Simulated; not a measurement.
Problem. Rf+, 103 electrons, occupied as [Hg] 5f14 6p5.75 6d1 7s2 7p0.25 (fractional occupations, a model configuration). All-electron calculation, scalar-relativistic Kohn-Sham, LDA (Slater exchange, VWN5 correlation), spin-polarised, spherical densities, point nucleus; open shells are filled with parallel spins first (spin-orbit coupling, left out, can overturn this in heavy ions). Program: a radial shooting solver on a logarithmic mesh with Libxc functionals. Some entries of the table are withheld. Estimate them.

orbital,occ.,eigenvalue (eV),<r> (bohr)
1s up,1,-158211.5,0.01119
1s down,1,-158211.4,0.01119
2s up,1,-31098.49,0.04699
2s down,1,-31098.46,0.04699
2p up,3,-24413.76,0.04578
2p down,3,-24413.73,0.04578
3s up,1,-8153.995,0.1219
3s down,1,-8153.981,0.1219
3p up,3,-6351.053,0.1295
3p down,3,-6351.039,0.1295
3d up,5,-5098.727,0.1187
3d down,5,-5098.708,0.1187
4s up,1,-2228.781,0.2611
4s down,1,-2228.755,0.2611
4p up,3,-1644.358,0.2878
4p down,3,-1644.331,0.2878
4d up,5,-1167.393,0.2971
4d down,5,-1167.364,0.2971
4f up,7,-697.3046,0.2852
4f down,7,-697.2779,0.2851
5s up,1,-536.5102,0.5238
5s down,1,-536.4581,0.5238
5p up,3,-346.3456,0.5996
5p down,3,-346.2952,0.5996
5d up,5,-179.4742,0.6882
5d down,5,-179.4074,0.6880
6s up,1,-88.1680,1.137
6s down,1,-87.8297,1.135
6p up,3,-43.6469,1.449
6p down,2.75,-43.1055,1.446
5f up,7,-27.7121,0.9396
5f down,7,-27.5114,0.9363
7s up,1,-13.6812,2.950
7s down,1,-13.0630,2.976
6d up,1,-10.8534,2.364
6d down,0,-10.1780,2.382
7p up,0.25,-7.0335,(1)
7p down,0,-6.6225,(2)
7d up,0,(3),7.488
7d down,0,(4),7.798
6f up,0,-1.1388,(5)
6f down,0,-1.0836,(6)

Solution. 
(1) 7p up <r> (bohr): 4.118
(2) 7p down <r> (bohr): 4.200
(3) 7d up eigenvalue (eV): -2.3332
(4) 7d down eigenvalue (eV): -2.2072
(5) 6f up <r> (bohr): 10.78
(6) 6f down <r> (bohr): 11.66

The run behind this took 0.43 s of wall time on one thread (processor not recorded).
